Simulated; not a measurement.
Reactions of `N=[C](S)[SnH3]`.

Program: an electronic-structure code. Geometries: PBE0-D4/def2-TZVP. ΔE: electronic, gas phase. CCSD(T)/CBS is the MP2 limit (def2-TZVPP, def2-QZVPP) plus CCSD(T) − MP2 in def2-TZVPP, frozen cores. This one scheme is used for every species, atoms too. No spin–orbit coupling; open shells (•) take unrestricted orbitals. Spin–orbit coupling would lower the free atoms: a little for C, S; strongly for Sn. def2 core potentials past Kr. Bonds to Sn, Te are less sure, by a few kJ/mol each and by 10 to 20 or more in all where they break to atoms, as the def2 sets lack core-valence functions. One conformer a species, not always the lowest.

**Question.** Order these by ΔE at CCSD(T)/CBS, lowest first. (Best estimate.)
A. `N=[C](S)[SnH3]` + CH₃SH → `C[S][SnH3]` + `N=CS`
B. `N=[C](S)[SnH3]` → C• + 5 H• + N• + S• + Sn•
C. `N=[C](S)[SnH3]` + `CO[SiH3]` → `CO[SiH2][SnH3]` + `N=CS`
D. `N=[C](S)[SnH3]` + `OC(F)(F)F` → `FC(F)(F)[O][SnH3]` + `N=CS`
E. `N=[C](S)[SnH3]` → `[NH2][SnH]1[CH2][S]1`
F. `N=[C](S)[SnH3]` + `N[SiH3]` → `[SiH3][NH][SnH3]` + `N=CS`
G. `N=[C](S)[SnH3]` + H₂Te → `N=C(S)[TeH]` + `[SnH4]`
H. `N=[C](S)[SnH3]` + H–F → `N=C(F)S` + `[SnH4]`

**Answer.** E (-1.19 eV), A (-0.81 eV), D (-0.66 eV), C (-0.43 eV), F (-0.28 eV), G (+0.10 eV), H (+0.42 eV), B (+28.12 eV).

Largest T1 diagnostic: 0.015, for `N=[C](S)[SnH3]`.

Wall-clock times of runs on species here (2 to 12 atoms): PBE0-D4/def2-TZVPP single point (16 runs), 0.15 to 4.9 s each; PBE0-D4/def2-TZVP vibrational analysis (12 runs), 1.2 s to 3.2 min each. They ran on 2 to 4 threads of various AMD EPYC, Arm Neoverse and Intel Xeon processors (where recorded). Some hosts were shared, so the times are rough. The program was a development build.
